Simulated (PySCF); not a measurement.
Order these species by their calculated properties.

Each SMILES stands for a single optimised conformer of the isolated species (atoms past krypton carry core potentials, spin–orbit coupling is left out). Electronic properties by PySCF.

The conformers computed, where there is a choice (atom-mapped SMILES and torsion angles):
- `[BH2:1][AsH:2][CH2:3][CH3:4]`: B1–As2–C3–C4 180°
- `[H]/[N:1]=[CH:2]\[c:3]1[cH:4][cH:5][cH:6][o:7]1`: N1–C2–C3–C4 0°
- `[CH3:1][CH2:2][CH:3]([CH2:4][CH3:5])[CH2:6][CH3:7]`: C1–C2–C3–C4 65°, C2–C3–C4–C5 162°, C2–C3–C6–C7 -58°
- `[CH3:1][CH2:2][CH2:3][C@@H:4]([CH3:5])[O:6][CH:7]([CH3:8])[CH3:9]`: C1–C2–C3–C4 179°, C2–C3–C4–C5 177°, C3–C4–O6–C7 153°, C4–O6–C7–C8 -84°
- `[OH:1][c:2]1[cH:3][cH:4][cH:5][n:6][cH:7]1`: H–O1–C2–C3 180°
- `[OH:1][c:2]1[cH:3][cH:4][n:5][cH:6][cH:7]1`: H–O1–C2–C3 180°

Question: Rank by static isotropic polarisability, highest first (CAM-B3LYP/def2-SVPD at PBE0-D3(BJ)/def2-SVP geometries).
A. `B[AsH]CC`
B. `CCC[C@@H](C)OC(C)C`
C. `[H][In]([H])([H])<-[C-]#[N+]C`
D. `[O-][n+]1ccccc1`
E. `OC1=CC=CN=C1`
F. `[H]/N=C\C1=CC=CO1`
G. `[GaH3-][n+]1ccccc1`
H. `CCC(CC)CC`

Answer: B (104.2 au), G (97.4 au), H (86.7 au), C (77.4 au), A (75.8 au), D (72.2 au), F (70.1 au), E (67.3 au).

Question: Rank by smallest rotational constant, highest first (PBE0-D3(BJ)/def2-SVP).
A. `[H][In]([H])([H])<-[C-]#[N+]C`
B. `c1(occc1)/C=N\[H]`
C. `[O-][n+]1ccccc1`
D. `[GaH3-][n+]1ccccc1`
E. `[AsH](B)CC`
F. `C(C(CC)CC)C`
G. `c1ccc(cn1)O`
H. `CCC[C@@H](C)OC(C)C`

Answer: E (2.283 GHz), C (1.907 GHz), G (1.849 GHz), B (1.633 GHz), F (1.296 GHz), A (1.033 GHz), D (0.795 GHz), H (0.721 GHz).

Question: Rank by lowest triplet excitation (Tamm–Dancoff), highest first (TDA CAM-B3LYP/def2-SVPD at PBE0-D3(BJ)/def2-SVP geometries).
A. `[H]/N=C\c1ccco1`
B. `[O-][N+]1=CC=CC=C1`
C. `Oc1ccncc1`
D. `CCC[C@@H](C)OC(C)C`
E. `CCC(CC)CC`
F. `B[AsH]CC`
G. `[H][In]([H])([H])<-[C-]#[N+]C`

Answer: E (8.33 eV), D (7.11 eV), G (5.75 eV), C (4.25 eV), A (3.15 eV), F (3.05 eV), B (2.61 eV).

Question: Rank by electronic spatial extent ⟨r²⟩ about the centre of nuclear charge, highest first (CAM-B3LYP/def2-SVPD at PBE0-D3(BJ)/def2-SVP geometries).
A. `CCC[C@@H](C)OC(C)C`
B. `[GaH3-][N+]1=CC=CC=C1`
C. `B[AsH]CC`
D. `CCC(CC)CC`

Answer: A (1789 bohr²), B (1347 bohr²), D (1058 bohr²), C (582 bohr²).

Question: Give the two extremes of that set in Å².

Answer: `B[AsH]CC`: 163 Å²; `CCC[C@@H](C)OC(C)C`: 501 Å².

Question: Rank by HOMO energy, lowest first (CAM-B3LYP/def2-SVPD at PBE0-D3(BJ)/def2-SVP geometries).
A. `[O-][n+]1ccccc1`
B. `B[AsH]CC`
C. `[H][In]([H])([H])<-[C-]#[N+]C`
D. `OC1=CC=CN=C1`
E. `CCC(CC)CC`
F. `CCC[C@@H](C)OC(C)C`

Answer: E (-9.90 eV), F (-8.64 eV), C (-8.49 eV), D (-8.21 eV), B (-8.06 eV), A (-7.66 eV).

Question: Give the two extremes of that set in hartree.

Answer: `CCC(CC)CC`: -0.364 Eh; `[O-][n+]1ccccc1`: -0.282 Eh.

Question: Rank by vertical ionisation energy, lowest first (ΔSCF CAM-B3LYP/def2-SVPD at PBE0-D3(BJ)/def2-SVP geometries).
A. `Oc1ccncc1`
B. `OC1=CC=CN=C1`
C. `[O-][n+]1ccccc1`
D. `CCC(CC)CC`
E. `[H][In]([H])([H])<-[C-]#[N+]C`
F. `C[C@H](CCC)OC(C)C`

Answer: C (8.34 eV), B (9.03 eV), F (9.23 eV), E (9.42 eV), A (9.53 eV), D (10.57 eV).

Wall-clock times with 10 to 27 atoms in the input: PBE0-D3(BJ)/def2-SVP geometry optimisation (8 runs), 24 s to 2 min each; TDDFT CAM-B3LYP/def2-SVPD (9 runs), 48 s to 8.9 min each. They ran on one thread of Arm Neoverse V1 (where recorded). This isn't a like-for-like benchmark. Some hosts were shared with other jobs.
